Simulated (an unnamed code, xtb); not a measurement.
One start, two levels: [Al(Me)2H]+, ligands placed rigidly round Al1: T-shaped.

```xyz
10

Al     0.0067    -0.1143     0.1054
C      0.6213     1.1887     1.4769
H      1.7141     1.2852     1.4932
H      0.3136     0.8996     2.4899
H      0.2314     2.2005     1.3182
C     -0.6080    -1.4172    -1.2661
H     -0.3563    -1.0829    -2.2808
H     -1.6920    -1.5784    -1.2527
H     -0.1558    -2.4090    -1.1409
H     -0.0753     1.0281    -0.9431
```
Charge +1, spin multiplicity 2.

With GFN2-xTB in xtb 6.7.1 the first stationary point (saddle of unresolved order (runs that reach this point disagree; here 43i cm⁻¹); C1, planar with angles of 103°, 109° and 148°) lies 7.85 kcal/mol below the start; after following the imaginary mode down by a further 0.01 kcal/mol, the intended bonds are there, in a shape that is planar with angles of 101°, 110° and 149°; point group C1.

Problem. What does B3LYP (VWN5)/def2-TZVP, unrestricted as run in the unnamed code give from the same start?

Solution. The same connectivity: the first stationary point (minimum) lies 21.5 kcal/mol below the start; the intended bonds are there, in a shape that is planar with angles of 105°, 108° and 147°; point group Cs.
Bonds (Å): Al1–C2 2.244, Al1–C6 1.941, Al1–H10 1.559, C2–H3 1.090, C2–H4 1.083, C2–H5 1.090, C6–H7 1.096, C6–H8 1.091, C6–H9 1.091; angles (°): C2–Al1–C6 104.8, C2–Al1–H10 107.8, C6–Al1–H10 147.4, Al1–C2–H3 94.9, Al1–C2–H4 107.5, Al1–C2–H5 94.9, H3–C2–H4 117.8, H3–C2–H5 117.0, H4–C2–H5 117.8, Al1–C6–H7 105.4, Al1–C6–H8 111.4, Al1–C6–H9 111.4, H7–C6–H8 109.6, H7–C6–H9 109.6 (the first ones only). GFN2-xTB: This xTB method has no spin polarisation; the multiplicity only sets the occupations.
B3LYP (VWN5): <S²> = 0.76. Bonds are judged by distance (1.2 times the sum of covalent radii, 1.32 for bridging hydrogen, 1.5 where pieces are held stiffly; atoms across a flat four-ring of two O, N, S or halogen bridges, and doubly bridged s-block atoms, are not joined).
